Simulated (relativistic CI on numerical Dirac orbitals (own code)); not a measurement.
Calculated levels, Ra74+

Computed by Dirac-Coulomb-Breit CI, separate exchange-only KLI orbitals for each configuration, model QED (radiative potential, 1s self-energy scaled to tabulated hydrogen-like ionisation energies), unscaled Slater integrals (own radial code, finite nucleus).

Configuration list (outside the closed core [Ne]): 3s²3p², 3s²3p3d, 3s3p³, 3s²3d², 3p⁴, 3s3p²3d, 3p²3d², 3s3p3d², 3p³3d, 3s²3d4s, 3s²3d4p, 3s²3p4s, 3s3p3d4s, 3p³4s, 3s²3p4p, 3s3p3d4p, 3p³4p, 3s²3p4d, 3p²3d4s, 3s²3p4f, 3s3p²4s, 3p²3d4p, 3s3p²4p, 3s3p²4d, 3s3p²4f, 3s²4s², 3s²3p5s, 3s²4s4p, 3s²3p5p, 3s²3p5d, 3s²3p5f, 3s²3p5g, 3s²4p², 3s3p4s², 3s3p4s4p, 3s3p²5s. Levels of other configurations are missing.

The lowest level is 3s²3p² ³P0, with 68 % of that term; Hund's rules for 3s²3p² give ³P with J = 0, in agreement.

```
No.  Configuration  Term  J   E (eV)    %  Landé g  Lifetime (s)        jj configuration (%)
  1         3s²3p²    ³P  0     0.00   68                                      3p1/2^2 (100)
  2         3s²3p²    ³P  1   822.03  100    1.482      3.00e-10           3p1/2 3p3/2 (100)
  3         3s²3p²    ¹D  2   833.17   65    1.149      7.61e-09           3p1/2 3p3/2 (100)
  4          3s3p³   ³P°  2  1048.58   48    1.493      2.09e-11               3s 3p3/2 (97)
  5          3s3p³   ³D°  1  1079.91   24    1.041      3.69e-13               3s 3p3/2 (76)
  6        3s²3p3d   ³F°  2  1095.85   74    0.749      5.71e-11            3p1/2 3d3/2 (99)
  7        3s²3p3d   ³D°  1  1157.21   39    0.894      4.40e-14            3p1/2 3d3/2 (76)
  8        3s²3p3d   ³P°  2  1302.29   47    1.274      1.24e-12            3p1/2 3d5/2 (98)
  9        3s²3p3d   ³F°  3  1304.80   48    1.094      1.70e-12           3p1/2 3d5/2 (100)
 10        3s3p²3d    ³D  1  1328.72   47    0.456      1.06e-11      3s 3p1/2^2 3d3/2 (100)
 11        3s3p²3d    ³D  2  1338.37   30    1.102      1.10e-11       3s 3p1/2^2 3d3/2 (99)
 12        3s3p²3d    ³D  3  1529.48   37    1.327      1.58e-12       3s 3p1/2^2 3d5/2 (99)
 13        3s3p²3d    ³F  2  1547.60   26    1.031      1.47e-12       3s 3p1/2^2 3d5/2 (99)
 14         3s²3p²    ³P  2  1664.82   65    1.308      5.93e-11                3p3/2^2 (99)
 15         3s²3p²    ¹S  0  1690.34   67               7.97e-11                3p3/2^2 (99)
 16          3s3p³   ³D°  2  1856.38   49    1.519      4.24e-13       3s 3p1/2 3p3/2^2 (95)
 17          3s3p³   ³D°  3  1881.05   95    1.303      6.03e-13       3s 3p1/2 3p3/2^2 (95)
 18          3s3p³   ³P°  0  1892.98   81               3.67e-13       3s 3p1/2 3p3/2^2 (81)
 19          3s3p³   ¹D°  2  1910.12   50    1.089      1.83e-13       3s 3p1/2 3p3/2^2 (64)
 20          3s3p³   ³P°  1  1912.79   28    1.251      2.30e-13       3s 3p1/2 3p3/2^2 (75)
 21          3s3p³   ³P°  1  1929.33   31    1.321      6.47e-14       3s 3p1/2 3p3/2^2 (98)
 22        3s²3p3d   ³F°  3  1965.34   48    1.066      9.98e-14            3p3/2 3d3/2 (95)
 23        3s²3p3d   ³P°  1  1976.15   41    1.118      5.02e-14            3p3/2 3d3/2 (75)
 24        3s²3p3d   ³P°  0  1976.83   81               6.30e-14            3p3/2 3d3/2 (81)
 25        3s²3p3d   ³D°  2  1977.31   34    1.051      4.03e-14            3p3/2 3d3/2 (61)
 26        3s3p²3d    ⁵F  2  2114.53   32    1.113      1.40e-12   3s 3p1/2 3p3/2 3d3/2 (83)
 27        3s²3p3d   ³F°  4  2115.82   99    1.231      1.59e-10            3p3/2 3d5/2 (99)
 28        3s3p²3d    ⁵D  0  2120.84   77               6.35e-12   3s 3p1/2 3p3/2 3d3/2 (96)
 29        3s3p²3d    ⁵D  1  2123.92   49    1.103      3.44e-12  3s 3p1/2 3p3/2 3d3/2 (100)
 30        3s²3p3d   ¹D°  2  2129.36   43    1.209      1.86e-12            3p3/2 3d5/2 (98)
 31        3s3p²3d    ⁵F  3  2131.52   41    1.111      3.07e-12   3s 3p1/2 3p3/2 3d3/2 (99)
 32            3p⁴    ³P  2  2146.48   35    1.225      2.08e-13                3p3/2^2 (53)
 33        3s3p²3d    ³G  4  2153.81   32    1.133      1.41e-11   3s 3p1/2 3p3/2 3d3/2 (98)
 34        3s²3p3d   ³D°  3  2155.00   65    1.205      7.27e-13            3p3/2 3d5/2 (97)
 35            3p⁴    ¹S  0  2165.47   43               1.76e-13                3p3/2^2 (65)
 36        3s²3p3d   ¹P°  1  2169.07   62    1.069      9.87e-13            3p3/2 3d5/2 (98)
 37        3s3p²3d    ³F  2  2170.16   53    0.904      1.80e-13   3s 3p1/2 3p3/2 3d3/2 (85)
 38        3s3p²3d    ³D  3  2180.96   32    1.195      9.17e-14   3s 3p1/2 3p3/2 3d3/2 (98)
 39        3s3p²3d    ³P  1  2187.01   28    1.559      8.54e-14   3s 3p1/2 3p3/2 3d3/2 (99)
 40        3s3p²3d    ³G  3  2191.29   39    0.980      8.27e-14   3s 3p1/2 3p3/2 3d3/2 (99)
 41        3s3p²3d    ³D  1  2192.87   47    0.869      7.30e-14   3s 3p1/2 3p3/2 3d3/2 (99)
 42        3s3p²3d    ³D  2  2193.23   27    1.314      5.64e-14   3s 3p1/2 3p3/2 3d3/2 (82)
 43        3s3p²3d    ³F  2  2225.49   26    0.963      4.49e-14   3s 3p1/2 3p3/2 3d3/2 (64)
 44        3s3p²3d    ³D  1  2228.54   40    0.980      4.09e-14   3s 3p1/2 3p3/2 3d3/2 (98)
 45        3s3p²3d    ³P  0  2232.19   40               5.31e-14   3s 3p1/2 3p3/2 3d3/2 (43)
```

Energies count from the lowest computed level; ° marks odd parity; lifetimes are radiative, by E1, M1, E2, M2 decay to levels of this space only. Filled j subshells are mostly left out of the jj labels.

The mean weight of the leading LS term, summed over parents, in these 45 levels is 50 %, and that of the leading jj configuration (from the same eigenvectors) 89 %, so jj coupling describes them better and the LS labels are nominal.

At this charge energies of transitions that change n are usually good to better than 1 %, and those within a shell (Δn = 0) to a few per cent.

LS names give the leading component of a level, which can be under half, so a name can repeat, a term be missing and a line seem to break the LS rules.

Timing: the run behind this took 2.2 s (wall time) on one thread (processor not recorded).
